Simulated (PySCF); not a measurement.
The PySCF input:
```python
from pyscf import gto, scf, dft
from pyscf.prop import polarizability

mol = gto.M(
    atom='''
F     0.018890    1.091872   -0.247236
O    -0.022432   -0.002760    0.568977
F     0.001050   -1.089418   -0.258521
''',
    basis='aug-cc-pvdz',
    charge=0,
    spin=0,
    verbose=3,
)

mf = dft.RKS(mol)
mf.xc = 'pbe'
mf.kernel()
alpha = mf.Polarizability().polarizability()[2, 2]
print('alpha_zz =', alpha)
```

Question: What does this run give for the nuclear repulsion energy, Mulliken (on the basis functions themselves) charges in atom order, polarisability along z, dipole moment, HOMO energy?

Answer: 
```json
{
 "nuclear_repulsion_energy": "75.4314 Eh",
 "Mulliken (on the basis functions themselves) charges in atom order": "F1 -0.18, O2 0.37, F3 -0.18",
 "polarisability_along_z": "12.3 bohr³",
 "dipole_moment": "0.19 D",
 "HOMO energy": "-7.36 eV"
}
```
